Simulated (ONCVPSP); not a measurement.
## Cutoff test, Am (Z = 95), ONCV

ONCVPSP 4.0.1 input, shortened (lines: element, Z, core and valence counts, functional; n l f; lmax; l rc ep ncon nbas qcut; lloc lpopt rc5 dvloc0; l nproj debl; icmod fcfact rcfact), PBE, fully relativistic:

```
  Am 95.00   13    4        4      upf
    1    0    2.00
    2    0    2.00
    2    1    6.00
    3    0    2.00
    3    1    6.00
    3    2   10.00
    4    0    2.00
    4    1    6.00
    4    2   10.00
    4    3   14.00
    5    0    2.00
    5    1    6.00
    5    2   10.00
    5    3    7.00
    6    0    2.00
    6    1    6.00
    7    0    2.00
    3
    0    2.55    0.00    3    7    3.80
    1    2.75    0.00    4    7    5.70
    2    2.70    0.42    4    7    3.90
    3    1.65    0.00    5    9   10.90
    4    3    1.30    2.00
    0    2    2.90
    1    2    2.20
    2    2    1.70
    3    1    0.50
    3    5.00    1.55
```

Open shells are filled in proportion to 2j + 1.

In the d channel the program set the typed energies aside and used 0.050, 1.750 Ha (j = l + 1/2; the other j can differ).

Q: For each optimised wave give the share of its norm inside rc, the residual kinetic energy above qcut (Ha) and the cutoffs (Ha) for errors of 10, 1, 0.1 and 0.01 mHa per electron.

A:

```tsv
wave	norm inside rc	residual KE	10 mHa	1 mHa	0.1 mHa	0.01 mHa
6s	0.985	1.1e-05	2.8	3.6	4.5	7.9
7s	0.115	7.2e-05	2.2	3.2	6.9	25.3
6p j=3/2	0.917	4.7e-08	3.6	6.0	10.2	12.2
p projector 2 j=3/2	0.254	7.7e-07	4.4	10.7	13.2	14.8
6p j=1/2	0.972	1.8e-08	5.5	7.3	8.8	10.3
p projector 2 j=1/2	0.304	8.5e-07	5.2	7.3	12.8	14.6
d projector 1 j=5/2	0.064	6.3e-07	2.2	3.9	5.3	6.5
d projector 2 j=5/2	0.172	1.6e-04	4.8	6.0	10.1	26.2
d projector 1 j=3/2	0.386	1.2e-05	3.8	5.3	6.6	7.8
d projector 2 j=3/2	0.179	3.2e-04	5.2	6.7	10.2	20.5
5f j=7/2	0.732	6.3e-06	39.5	46.8	52.5	58.4
5f j=5/2	0.761	4.7e-06	40.1	47.3	52.8	57.9
```

The occupied waves need 47 Ha and 53 Ha for 1 and 0.1 mHa. Note: no bound ghost flagged; GHOST(+) flagged for s at 14.4 eV, p3/2 at 111.0 eV. 1 of 4 tests not solved or not reliable.

The ONCVPSP run behind this needed 11 s on one thread (processor not recorded).
